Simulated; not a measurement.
Reactions of `B[SiH2][SiH2]O`.

Isolated molecules relaxed with PBE0-D4/def2-TZVP; ΔE leaves out vibrations. CCSD(T)/CBS is the MP2 limit (def2-TZVPP, def2-QZVPP) plus CCSD(T) − MP2 in def2-TZVPP, frozen cores. This one scheme is used for every species. Functionals use def2-TZVPP. For Br, Mg outer-core shells are correlated without core-valence functions, which leaves a few kJ/mol of doubt a bond. Scalar relativity is left out up to krypton. One conformer a species, not always the lowest. Close contacts that the SMILES don't draw, and that count in the energies: Cl···B 2.28 Å in `B[SiH2][SiH2]Cl`.

```
                                                                        reaction  MP2/CBS(def2) (kJ/mol)  ωB97X-V (kJ/mol)  CCSD/CBS(def2) (kJ/mol)  r2SCAN-D4 (kJ/mol)  CCSD(T)/CBS(def2) (kJ/mol)
                                            `B[SiH2][SiH2]O` → `B[SiH](O)[SiH3]`                       4                 2                        3                   4                           4
  `B[SiH2][SiH2]O` + `C[CH](C)[Mg][Cl]` → `B[SiH2][SiH2]Cl` + `C[CH](C)[Mg][OH]`                      66                80                       84                  79                          76
                                 `B[SiH2][SiH2]O` + CH₄ → `BC` + `O[SiH2][SiH3]`                     -15               -14                      -14                  -8                         -11
                              `B[SiH2][SiH2]O` + CH₃OH → `CO[SiH2][SiH2]O` + BH₃                     -97               -89                      -91                 -78                         -88
`B[SiH2][SiH2]O` + `[OH][Al]([Cl])[Cl]` → `B[O][Al]([Cl])[Cl]` + `O[SiH2][SiH3]`                    -154              -152                     -152                -147                        -150
                                        `B[SiH2][SiH2]O` → `B[SiH2]O` + `[SiH2]`                     257               252                      236                 271                         243
                         `B[SiH2][SiH2]O` + `CNCOC` → `BNCOC` + `C[SiH2][SiH2]O`                    -237              -223                     -227                -225                        -227
                                             `B[SiH2][SiH2]O` → `[SiH3]BO[SiH3]`                    -141              -138                     -138                -130                        -137
                   `B[SiH2][SiH2]O` + `C=C(F)Br` → `O[SiH2][SiH2]F` + `BC(=C)Br`                    -263              -232                     -251                -223                        -248
                                `B[SiH2][SiH2]O` + HCl → `B[SiH2][SiH2]Cl` + H₂O                     -18                -5                       -2                  -8                          -9
```

Largest T1 diagnostic: 0.014, for `B[SiH2][SiH2]O`.

Wall-clock times of runs on species here (2 to 14 atoms): PBE0-D4/def2-TZVPP single point (24 runs), 0.2 to 6 s each on 2 to 4 threads, plus one NVIDIA H100 GPU for one of the runs; r2SCAN-D4/def2-TZVPP single point (24 runs), 0.45 to 9 s each on 2 to 4 threads, plus one NVIDIA H100 GPU for one of the runs; wB97X-V/def2-TZVPP single point (24 runs), 0.5 to 14 s each on 2 to 4 threads, plus one NVIDIA H100 GPU for one of the runs; CCSD(T)/def2-TZVPP single point (24 runs), 0.25 s to 10 min each on 2 to 4 threads, plus one NVIDIA H100 GPU for 4 of the runs; PBE0-D4/def2-TZVP relaxation (24 runs), 0.65 s to 2 min each on 2 to 4 threads, plus one NVIDIA H100 GPU for one of the runs; PBE0-D4/def2-TZVP vibrational analysis (20 runs), 0.8 s to 3.8 min each on 2 to 4 threads. They ran on various AMD EPYC and Arm Neoverse processors (where recorded). Some hosts and some GPUs were shared, and the program was a development build.
